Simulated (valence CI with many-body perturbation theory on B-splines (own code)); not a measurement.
Th58+: electric-dipole lines

Method: valence CI with perturbative core correlation (CI+MBPT): four valence electrons over a frozen Dirac-Fock core [Ar] 3d10, a basis of 11 s, 11 p, 9 d, 7 f, 5 g, 2 h, 1 i functions for each j, with the one-electron correlation potential Σ1 (screened to all orders), the two-electron term Σ2, the three-electron term Σ3, Breit, model QED; selected single and double excitations, second order for the rest (own B-spline code, finite nucleus).

The last digits are not significant, and no measured levels were compared; by estimate large intervals hold to a few tenths of a per cent, small ones and those within an open d or f shell to about a per cent.

Lines 101 to 150 of 253 in falling wavelength, among levels below 74.008 Ry, chosen from the strongest by gf and those to the six lowest levels. Wavelengths and rates use the calculated energies. Electric multipoles are in the length gauge, E1 and E2 with the static RPA response of the core. Weak lines are less certain than strong ones. Lines between different terms over intervals too small for the method are left out, as are lines whose strength nearly cancels. The highest levels of a list are the least certain.

Levels are named by their leading jj configuration (3d3/2^4 stands for four electrons in 3d with j = 3/2), which in mixed levels can hold well under half, so a name can repeat and another be missing. Letters in brackets count levels of one name in rising energy.

| λ vac (nm) | Upper | Lower | A (s⁻¹) | S (a.u.) with core polarisation | S without |
| --- | --- | --- | --- | --- | --- |
| 4.418 | (4s^2 4p3/2 4d5/2) J=1 | (4s^2 4p3/2^2) J=0 | 8.16e+11 | 1.04e-01 | 1.09e-01 |
| 4.413 | (4s 4p1/2 4p3/2 4d5/2) J=3 [d] | (4s 4p1/2 4p3/2^2) J=2 [b] | 1.09e+12 | 3.24e-01 | 3.39e-01 |
| 4.411 | (4s 4p1/2 4p3/2 4d5/2) J=2 [c] | (4s 4p1/2 4p3/2^2) J=1 [a] | 4.48e+11 | 9.48e-02 | 9.92e-02 |
| 4.402 | (4s 4p1/2 4p3/2 4d5/2) J=2 [d] | (4s 4p1/2 4p3/2^2) J=1 [b] | 9.16e+11 | 1.93e-01 | 2.02e-01 |
| 4.398 | (4s 4p1/2 4p3/2 4d5/2) J=1 [b] | (4s 4p1/2 4p3/2^2) J=0 | 4.66e+11 | 5.87e-02 | 6.14e-02 |
| 4.386 | (4s 4p1/2 4p3/2 4d5/2) J=3 [a] | (4s 4p1/2 4p3/2^2) J=2 [a] | 6.26e+11 | 1.82e-01 | 1.91e-01 |
| 4.372 | (4s 4p1/2 4p3/2 4d5/2) J=2 [d] | (4s 4p1/2 4p3/2^2) J=2 [b] | 1.74e+11 | 3.59e-02 | 3.76e-02 |
| 4.344 | (4s 4p1/2 4p3/2 4d5/2) J=2 [d] | (4s 4p1/2 4p3/2^2) J=1 [a] | 3.36e+11 | 6.80e-02 | 7.12e-02 |
| 4.304 | (4s 4p1/2 4p3/2 4d5/2) J=4 [c] | (4s 4p1/2 4p3/2^2) J=3 | 7.08e+11 | 2.51e-01 | 2.62e-01 |
| 4.299 | (4s^2 4p3/2 4d5/2) J=3 | (4s^2 4p3/2^2) J=2 | 1.53e+12 | 4.20e-01 | 4.40e-01 |
| 4.297 | (4s 4p1/2 4p3/2 4d5/2) J=3 [b] | (4s 4p1/2 4p3/2^2) J=2 [a] | 3.82e+11 | 1.05e-01 | 1.10e-01 |
| 4.289 | (4s 4p1/2^2 4d5/2) J=2 | (4s 4p1/2^2 4p3/2) J=2 | 1.06e+11 | 2.06e-02 | 2.15e-02 |
| 4.287 | (4s 4p1/2 4p3/2 4d5/2) J=1 [a] | (4s 4p1/2 4p3/2^2) J=2 [a] | 1.06e+11 | 1.24e-02 | 1.30e-02 |
| 4.235 | (4s^2 4p3/2 4d5/2) J=1 | (4s^2 4p3/2^2) J=2 | 1.32e+11 | 1.49e-02 | 1.56e-02 |
| 4.229 | (4s 4p1/2^2 4f5/2) J=2 | (4s 4p1/2^2 4d3/2) J=2 | 8.96e+10 | 1.67e-02 | 1.75e-02 |
| 4.208 | (4s 4p1/2^2 4f5/2) J=3 | (4s 4p1/2^2 4d3/2) J=2 | 4.79e+11 | 1.23e-01 | 1.29e-01 |
| 4.176 | (4s^2 4p1/2 4f5/2) J=3 | (4s^2 4p1/2 4d3/2) J=2 | 4.79e+11 | 1.21e-01 | 1.26e-01 |
| 4.160 | (4s 4p1/2 4p3/2 4d5/2) J=3 [c] | (4s 4p1/2 4p3/2^2) J=2 [a] | 4.31e+11 | 1.07e-01 | 1.12e-01 |
| 4.155 | (4s 4p1/2^2 4f5/2) J=2 | (4s 4p1/2^2 4d3/2) J=1 | 5.74e+11 | 1.02e-01 | 1.06e-01 |
| 4.125 | (4s 4p1/2 4p3/2 4d5/2) J=3 [d] | (4s 4p1/2 4p3/2^2) J=3 | 1.01e+11 | 2.45e-02 | 2.57e-02 |
| 4.064 | (4s^2 4p1/2 4f5/2) J=2 | (4s^2 4p1/2 4d3/2) J=2 | 7.65e+10 | 1.27e-02 | 1.33e-02 |
| 3.885 | (4s^2 4p1/2 4f7/2) J=3 | (4s^2 4p1/2 4d3/2) J=2 | 6.65e+06 | 1.35e-06 | 1.41e-06 |
| 3.590 | (4s 4p1/2 4p3/2 4d3/2) J=4 | (4s^2 4p1/2 4d5/2) J=3 | 3.94e+10 | 8.10e-03 | 8.50e-03 |
| 3.484 | (4s^2 4p1/2 4f5/2) J=2 | (4s 4p1/2^2 4p3/2) J=1 | 8.03e+10 | 8.38e-03 | 8.79e-03 |
| 3.387 | (4p1/2^2 4p3/2^2) J=2 | (4s^2 4p1/2 4d3/2) J=2 | 4.60e+07 | 4.41e-06 | 4.65e-06 |
| 3.380 | (4s^2 4p1/2 4f5/2) J=3 | (4s 4p1/2^2 4p3/2) J=2 | 2.56e+08 | 3.42e-05 | 3.58e-05 |
| 3.306 | (4s^2 4p1/2 4f5/2) J=2 | (4s 4p1/2^2 4p3/2) J=2 | 1.02e+09 | 9.07e-05 | 9.51e-05 |
| 3.186 | (4s^2 4p1/2 4f7/2) J=3 | (4s 4p1/2^2 4p3/2) J=2 | 6.14e+09 | 6.87e-04 | 7.20e-04 |
| 3.101 | (4s 4p1/2 4p3/2^2) J=2 [a] | (4s^2 4p1/2 4p3/2) J=2 | 1.87e+10 | 1.38e-03 | 1.45e-03 |
| 3.096 | (4s 4p1/2 4p3/2 4d5/2) J=2 [a] | (4s^2 4p1/2 4d5/2) J=2 | 4.33e+11 | 3.17e-02 | 3.33e-02 |
| 3.093 | (4s 4p1/2 4p3/2 4d3/2) J=1 [a] | (4s^2 4p1/2 4d3/2) J=2 | 2.45e+10 | 1.07e-03 | 1.13e-03 |
| 3.088 | (4s 4p1/2 4p3/2 4d3/2) J=2 [a] | (4s^2 4p1/2 4d3/2) J=2 | 8.87e+10 | 6.44e-03 | 6.77e-03 |
| 3.059 | (4s 4p1/2 4p3/2 4d3/2) J=3 [a] | (4s^2 4p1/2 4d3/2) J=2 | 4.32e+10 | 4.28e-03 | 4.49e-03 |
| 3.058 | (4s 4p1/2 4p3/2^2) J=2 [a] | (4s^2 4p1/2 4p3/2) J=1 | 8.19e+11 | 5.78e-02 | 6.07e-02 |
| 3.050 | (4s 4p1/2 4p3/2 4d5/2) J=3 [a] | (4s^2 4p1/2 4d5/2) J=3 | 1.07e+11 | 1.05e-02 | 1.10e-02 |
| 3.011 | (4s 4p1/2 4p3/2^2) J=3 | (4s^2 4p1/2 4p3/2) J=2 | 6.46e+11 | 6.09e-02 | 6.39e-02 |
| 3.007 | (4s 4p1/2 4p3/2 4d5/2) J=3 [b] | (4s^2 4p1/2 4d5/2) J=3 | 4.46e+11 | 4.19e-02 | 4.40e-02 |
| 2.984 | (4s 4p1/2 4p3/2 4d5/2) J=4 [b] | (4s^2 4p1/2 4d5/2) J=3 | 3.54e+11 | 4.18e-02 | 4.39e-02 |
| 2.979 | (4s 4p1/2 4p3/2 4d5/2) J=2 [b] | (4s^2 4p1/2 4d5/2) J=3 | 4.72e+11 | 3.08e-02 | 3.24e-02 |
| 2.974 | (4p1/2^2 4p3/2^2) J=2 | (4s 4p1/2^2 4p3/2) J=1 | 1.48e+12 | 9.61e-02 | 1.01e-01 |
| 2.942 | (4s 4p3/2^3) J=2 | (4s^2 4p3/2^2) J=2 | 2.82e+12 | 1.77e-01 | 1.86e-01 |
| 2.931 | (4s 4p1/2 4p3/2 4d5/2) J=3 [c] | (4s^2 4p1/2 4d5/2) J=2 | 2.69e+12 | 2.34e-01 | 2.46e-01 |
| 2.925 | (4s 4p1/2 4p3/2 4d5/2) J=4 [c] | (4s^2 4p1/2 4d5/2) J=3 | 1.63e+12 | 1.81e-01 | 1.90e-01 |
| 2.918 | (4s 4p1/2 4p3/2^2) J=0 | (4s^2 4p1/2 4p3/2) J=1 | 1.37e+12 | 1.67e-02 | 1.76e-02 |
| 2.917 | (4s 4p1/2 4p3/2 4d3/2) J=1 [d] | (4s^2 4p1/2 4d3/2) J=1 | 1.59e+12 | 5.85e-02 | 6.14e-02 |
| 2.912 | (4s 4p1/2 4p3/2 4d3/2) J=2 [b] | (4s^2 4p1/2 4d3/2) J=2 | 1.74e+12 | 1.06e-01 | 1.11e-01 |
| 2.907 | (4s 4p1/2 4p3/2 4d5/2) J=1 [b] | (4s^2 4p1/2 4d5/2) J=2 | 8.98e+11 | 3.27e-02 | 3.43e-02 |
| 2.899 | (4p1/2^2 4p3/2^2) J=0 | (4s 4p1/2^2 4p3/2) J=1 | 2.54e+12 | 3.05e-02 | 3.21e-02 |
| 2.887 | (4s 4p1/2 4p3/2 4d3/2) J=2 [d] | (4s^2 4p1/2 4d3/2) J=1 | 3.44e+12 | 2.04e-01 | 2.15e-01 |
| 2.886 | (4s 4p1/2 4p3/2 4d3/2) J=0 [b] | (4s^2 4p1/2 4d3/2) J=1 | 2.23e+12 | 2.65e-02 | 2.78e-02 |

The run behind this took 3.4 min on one thread of Arm Neoverse V1. The host was shared, so the time is rough.
